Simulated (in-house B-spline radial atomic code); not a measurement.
Orbital energies and mean radii along the 111-electron series, configuration [Rn] 5f14 6d10 7s1. The effective charge is n√(-2ε), a non-relativistic measure. Computed with a B-spline radial code for spherical atoms: non-relativistic Hartree-Fock, average of the configuration, point nuclei.

For ions that NIST doesn't list, the configuration is carried over from the isoelectronic series.

This level leaves out relativity, spin-orbit splitting included, which matters for heavy ions.

| ion | Z | energy of 5f (Eh) | mean radius of 5f (bohr) | energy of 5d (Eh) | mean radius of 5d (bohr) | energy of 5p (Eh) | mean radius of 5p (bohr) | effective charge of 5f |
| --- | --- | --- | --- | --- | --- | --- | --- | --- |
| Rg | 111 | -3.6561 | 0.69754 | -10.899 | 0.60833 | -16.487 | 0.57526 | 13.521 |
| Cn+ | 112 | -4.4387 | 0.67929 | -11.873 | 0.59765 | -17.583 | 0.56659 | 14.898 |
| Fl3+ | 114 | -6.2464 | 0.64587 | -14.066 | 0.57734 | -20.019 | 0.54995 | 17.673 |
| Mc4+ | 115 | -7.2493 | 0.63053 | -15.261 | 0.56768 | -21.337 | 0.54196 | 19.039 |
| Lv5+ | 116 | ? | ? | ? | ? | ? | ? | ? |
| Ts6+ | 117 | ? | ? | ? | ? | ? | ? | ? |
| Og7+ | 118 | -10.601 | 0.58911 | -19.19 | 0.54048 | -25.639 | 0.51924 | 23.023 |

Task: Fill in the row of Lv5+.

Result: energy of 5f (Eh): -8.3113; mean radius of 5f (bohr): 0.616; energy of 5d (Eh): -16.516; mean radius of 5d (bohr): 0.55833; energy of 5p (Eh): -22.715; mean radius of 5p (bohr): 0.53418; effective charge of 5f: 20.385.

Task: Fill in the row of Ts6+.

Result: energy of 5f (Eh): -9.4292; mean radius of 5f (bohr): 0.60221; energy of 5d (Eh): -17.826; mean radius of 5d (bohr): 0.54926; energy of 5p (Eh): -24.15; mean radius of 5p (bohr): 0.52661; effective charge of 5f: 21.713.

Task: How does the screening of 5f change?

Result: Z less the effective charge goes from 97.48 at Z = 111 to 94.98 at Z = 118.

Run times: 7 timed runs behind this took 0.11 to 0.16 s of wall time each (median 0.13 s), on one thread (processor not recorded).
